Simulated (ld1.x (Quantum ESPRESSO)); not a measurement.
## Before and after: TM potential for astatine (At)

ld1.x (Quantum ESPRESSO) 7.5 input, shortened:

```
&input
   title='At', zed=85., rel=1, dft='PZ', iswitch=3,
   config='[Xe] 4f14 5d10 6s1.75 6p5.25 6d-2'
 /
 &inputp
   pseudotype=2, tm=.true., lloc=1,
   nlcc=.false.
 /
3
6S  1  0   1.75   0.00  1.35  1.35  0.0
6D  3  2  -2.00   0.40  1.90  1.90  0.0
6P  2  1   5.25   0.00  1.80  1.80  0.0
 &test
   configts(1)='6s1.75 6p5.25'
 /
```

Change: wave 6s (bound): rc 1.35 bohr becomes 6s (bound): rc 1.66 bohr.

Cutoffs: the cutoffs (Ry, on a coarse ladder) from which the occupation-weighted sum of valence levels, in a spherical-Bessel basis at the reference potential, stays within 10 and 1 mRy of its value at 400 Ry; they do not see the model core or the augmentation charge, which bear on the density cutoff. Errors are all-electron minus pseudo energies relative to the spin-unpolarised reference configuration.

Problem. How do hardness, ghosts and transferability respond?

Solution. The potential gets softer (100 Ry and 200 Ry → 40 Ry and 90 Ry); both files keep a bound ghost (d, s); of the 9 tests that both files solve, the error grows in 5 and shrinks in 0 by more than 15 % and 0.3 meV (median size 2.8 → 7.1 meV); the range in which the s phases agree widens (upper end 2.1 → 4.5). A larger radius leaves more room for a smooth pseudo-wave, so fewer plane waves are needed. More of the atom is replaced by a form fitted at one configuration, so other configurations suffer.

| quantity | base | changed |
| --- | --- | --- |
| cutoff, loose | 100 Ry | 40 Ry |
| cutoff, tight | 200 Ry | 90 Ry |
| loose cutoff by channel (10 mRy a level) | s 45 Ry, p 25 Ry | s 30 Ry, p 25 Ry |
| bound ghosts | d, s | d, s |
| error for 6s2 6p5, meV [ΔE -3.21 eV] | +0.9 | +1.4 |
| error for 6s2 6p4, meV [ΔE 7.48 eV] | +1.4 | +1.5 |
| error for 6s2 6p3, meV [ΔE 26.44 eV] | +2.8 | +6.8 |
| error for 6s2 6p5.3, meV [ΔE -4.94 eV] | +1.3 | +2.1 |
| error for 6s1 6p6, meV [ΔE 9.77 eV] | +7.5 | +7.1 |
| error for 6s2 6p1, meV [ΔE 91.92 eV] | -11 | +39 |
| error for 6s2 6p2, meV [ΔE 54.40 eV] | -0.6 | +17 |
| error for 6s1.75 6p5.25 (spin-polarised), meV [ΔE -0.11 eV] | +37 | +37 |
| error for 6s2 6p5 (spin-polarised), meV [ΔE -3.32 eV] | +22 | +22 |
| s: phases at 2.04 bohr within 0.05 rad from the reference energy up to (Ry; the scan ends near 5) | 2.1 | 4.5 |
| p: phases at 2.04 bohr within 0.05 rad from the reference energy up to (Ry; the scan ends near 5) | 2.0 | 2.0 |
| d: phases at 2.04 bohr within 0.05 rad from the reference energy up to (Ry; the scan ends near 5) | 1.8 | 1.8 |

 A true bound ghost makes a file unfit for plane-wave use even where its test errors are small: the radial tests pick states by their node count and pass the ghost by.

Of two timed runs behind this, the shorter took 2.1 s of wall time and the longer 2.9 s, on one thread (processor not recorded).
